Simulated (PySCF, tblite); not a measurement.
Isomers of C3H8N2Si, one GFN2-xTB conformer each. Single-point energies are computed at PBE0/pcSseg-1 (PySCF, gas phase, no added dispersion term), electronic only.

Task: Rank them by PBE0/pcSseg-1 energy, lowest first (kJ/mol).
A. `[CH2:1]=[CH:2]/[CH:3]=[N:4]\[NH:5][SiH3:6]` with C1–C2–C3–N4 180°, C3–N4–N5–Si6 180°
B. `[H]/[N:6]=[CH:5]\[SiH2:4]/[CH:3]=[N:2]/[CH3:1]` with N2–C3–Si4–C5 -100°, C3–Si4–C5–N6 -120°
C. `[SiH3:1][C@H:2]1[CH:3]=[N:4][NH:5][CH2:6]1` with Si1–C2–C3–N4 109°, C3–N4–N5–C6 14°, N4–N5–C6–C2 -19°, Si1–C2–C6–N5 -100°

Result: C (0.0), A (16.5), B (32.2).

As drawn, the lowest has an N–N linkage, which the highest lacks. GFN2-xTB itself gives, in the same order: 0.0, 19.5, 141.0. Both levels put the same isomer lowest; measured from each level's own lowest isomer, the values differ by up to 108.8 kJ/mol ([H]/N=C\[SiH2]/C=N/C: 141.0 against 32.2).

Task: Which frontier levels, dipoles and rotational constants go with these structures?

Result: 
| SMILES | HOMO (eV, PBE0/pcSseg-1) | LUMO (eV) | dipole (D) | A, B, C (MHz) |
| --- | --- | --- | --- | --- |
| [SiH3][C@H]1C=NNC1 | -6.00 | 0.21 | 2.31 | 5876, 2143, 1860 |
| C=C/C=N\N[SiH3] | -6.24 | -1.05 | 1.88 | 14851, 1068, 1008 |
| [H]/N=C\[SiH2]/C=N/C | -6.84 | -1.16 | 2.46 | 7669, 1183, 1094 |

Task: What happens when harmonic zero-point energies from GFN2-xTB frequencies are added?

Result: 
| SMILES | ZPE (kJ/mol) | electronic (kJ/mol) | with ZPE (kJ/mol) |
| --- | --- | --- | --- |
| [SiH3][C@H]1C=NNC1 | 275.7 | 0.0 | 0.0 |
| C=C/C=N\N[SiH3] | 266.3 | 16.5 | 7.1 |
| [H]/N=C\[SiH2]/C=N/C | 270.3 | 32.2 | 26.8 |

The zero-point energies span 9.4 kJ/mol. The order is unchanged.

Task: As an exercise, what shares would exp(−E/RT) give at 500 K from these electronic energies alone (no entropy, no degeneracies)?

Result: RT = 4.157 kJ/mol: [SiH3][C@H]1C=NNC1 98.1 %, C=C/C=N\N[SiH3] 1.9 %, [H]/N=C\[SiH2]/C=N/C under 0.1 %.

Wall-clock times with 14 atoms in the input, where recorded: PBE0/pcSseg-1 NMR shielding in PySCF (3 runs), 14 to 39 s each. They ran on one thread of Arm Neoverse N1 or Arm Neoverse V1 (where recorded). Each time covers all that its run computed. Some hosts were shared with other jobs, which can slow a run.
